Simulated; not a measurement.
Reaction (formal hydrolysis of the Al–C bond): `[CH3][AlH][CH2]S` + H₂O → `[OH][AlH][CH2]S` + CH₄

Computed with an electronic-structure code on PBE0-D4/def2-TZVP structures; ΔE is electronic, products minus reactants. CCSD(T)/CBS is the MP2 limit (def2-TZVPP, def2-QZVPP) plus CCSD(T) − MP2 in def2-TZVPP, frozen cores. This one scheme is used for every species. Functionals use def2-TZVPP. B3LYP here is the variant with VWN-RPA as its local correlation; programs differ in this. HSE06 is defined as in plane-wave codes. Each species was taken in one conformer, which may not be the lowest. Close contacts that the SMILES don't draw, and that count in the energies: S···Al 2.50 Å in `[CH3][AlH][CH2]S`.

```json
{"level": "r2SCAN-D4", "ΔE (kcal/mol)": "-30.1", "difference from CCSD(T)/CBS": "0.4"}
{"level": "r2SCANh-D4", "ΔE (kcal/mol)": "-30.2", "difference from CCSD(T)/CBS": "0.3"}
{"level": "r2SCAN0-D4", "ΔE (kcal/mol)": "-30.3", "difference from CCSD(T)/CBS": "0.2"}
{"level": "HSE06-D4", "ΔE (kcal/mol)": "-28.4", "difference from CCSD(T)/CBS": "2.1"}
{"level": "BHLYP-D4", "ΔE (kcal/mol)": "-33.6", "difference from CCSD(T)/CBS": "-3.1"}
{"level": "CAM-B3LYP-D4", "ΔE (kcal/mol)": "-33.6", "difference from CCSD(T)/CBS": "-3.1"}
{"level": "r2SCAN", "ΔE (kcal/mol)": "-30.3", "difference from CCSD(T)/CBS": "0.2"}
{"level": "PBE0", "ΔE (kcal/mol)": "-29.1", "difference from CCSD(T)/CBS": "1.4"}
{"level": "B3LYP", "ΔE (kcal/mol)": "-33.4", "difference from CCSD(T)/CBS": "-2.9"}
{"level": "r2SCAN0", "ΔE (kcal/mol)": "-30.5", "difference from CCSD(T)/CBS": "0.0"}
{"level": "LC-ωPBE", "ΔE (kcal/mol)": "-30.9", "difference from CCSD(T)/CBS": "-0.4"}
{"level": "HF/def2-SVP", "ΔE (kcal/mol)": "-36.9", "difference from CCSD(T)/CBS": "-6.4"}
{"level": "MP2/def2-TZVPP", "ΔE (kcal/mol)": "-31.2", "difference from CCSD(T)/CBS": "-0.7"}
{"level": "HF/def2-QZVPP", "ΔE (kcal/mol)": "-37.1", "difference from CCSD(T)/CBS": "-6.6"}
{"level": "SCS-MP2/def2-QZVPP", "ΔE (kcal/mol)": "-32.5", "difference from CCSD(T)/CBS": "-2.0"}
{"level": "MP2/CBS(def2)", "ΔE (kcal/mol)": "-30.9", "difference from CCSD(T)/CBS": "-0.4"}
{"level": "CCSD(T)/CBS", "ΔE (kcal/mol)": "-30.5", "difference from CCSD(T)/CBS": "0"}
```

Largest T1 diagnostic among the species: 0.012.

Leaving LDA and LC-ωPBE aside and taking each functional with its dispersion term where it has one, the values, not all of them listed here, spread over 5.9 kcal/mol, from BHLYP-D4 to revPBE-D4. LDA lies +1.2 kcal/mol from PBE without D4. From BLYP to BHLYP (50 % exact exchange), in def2-TZVPP and without D4, ΔE moves by −1.2 kcal/mol.

CCSD(T)/CBS has its own doubt, a few kJ/mol and more with outer-core shells, so smaller differences from it don't rank the levels.

Wall times of runs on species here (3 to 11 atoms): revPBE-D4/def2-TZVPP single point (4 runs), 0.2 to 3.5 s each; BHLYP-D4/def2-TZVPP single point (4 runs), 0.25 to 5 s each; CCSD(T)/def2-QZVPP single point (2 runs), 1.4 to 4.8 s each; r2SCAN-D4/def2-TZVPP single point (4 runs), 0.45 to 8.5 s each; PBE0-D4/def2-TZVP relaxation (4 runs), 0.8 s to 1.7 min each; PBE0-D4/def2-TZVP vibrational analysis (4 runs), 0.8 s to 3.6 min each. They ran on 2 threads of Arm Neoverse V1 (where recorded). Some hosts were shared with other jobs. The program was a development build.
